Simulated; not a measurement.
Reactions of `CBBN`.

Isolated molecules relaxed with PBE0-D4/def2-TZVP; ΔE leaves out vibrations. CBS: MP2 limit from def2 TZ/QZ plus the TZ coupled-cluster correction, frozen cores. This one scheme is used for every species. DFT in def2-TZVPP. B3LYP here is the variant with VWN-RPA as its local correlation; programs differ in this. Triplets are unrestricted, without spin–orbit coupling. def2 core potentials past Kr. For Sb outer-core shells are correlated without core-valence functions, which leaves a few kJ/mol of doubt a bond. One conformer a species, not always the lowest.

```csv
reaction,B2PLYP (kcal/mol),ωB97X-V (kcal/mol),B3LYP-D4 (kcal/mol),MP2/CBS(def2) (kcal/mol)
`CBBN` + H–F → `CBBF` + NH₃,-1.0,-1.0,-0.5,1.4
`CBBN` + `[SbH3]` → `N[BH][SbH2]` + `BC`,-6.8,-6.1,-5.9,-10.4
`CBBN` + `C[SiH2]Cl` → `NBC[SiH2]Cl` + `BC`,-8.1,-8.3,-8.2,-10.3
`CBBN` + NH₃ → `NBN` + `BC`,-28.2,-27.1,-27.4,-28.3
`CBBN` + H₂S → `CBS` + `BN`,-30.7,-29.3,-29.8,-31.9
`CBBN` + H₂O → `CBBO` + NH₃,0.8,0.8,1.1,2.1
`CBBN` + CH₃OH → `CBBOC` + NH₃,-0.6,-0.7,-0.9,-0.8
`CBBN` → `BBN` + `[CH2]` (triplet),113.0,117.4,113.5,118.4
`CBBN` + `NBN` → `CNBN` + `BBN`,19.6,19.0,19.3,20.7
`CBBN` + H₂ → `BBN` + CH₄,-6.4,-5.6,-5.6,-4.2
```

Question: Give the CCSD(T)/CBS values in the same order. (Estimate.)

Answer: The calculation gave: 0.6, -8.1, -8.9, -26.8, -30.0, 1.7, -1.0, 115.1, 19.9, -5.1 kcal/mol.

Largest T1 diagnostic: 0.014, for `N[BH][SbH2]`.

Wall times of runs on species here (2 to 13 atoms): PBE0-D4/def2-TZVPP single point (22 runs), 0.05 to 3.5 s each; wB97X-V/def2-TZVPP single point (22 runs), 0.15 to 10 s each; CCSD(T)/def2-TZVPP single point (22 runs), 0.1 s to 3 min each; PBE0-D4/def2-TZVP vibrational analysis (21 runs), 0.15 s to 2.6 min each. They ran on 2 to 4 threads of various AMD EPYC and Arm Neoverse processors (where recorded). Some hosts were shared, and the program was a development build.
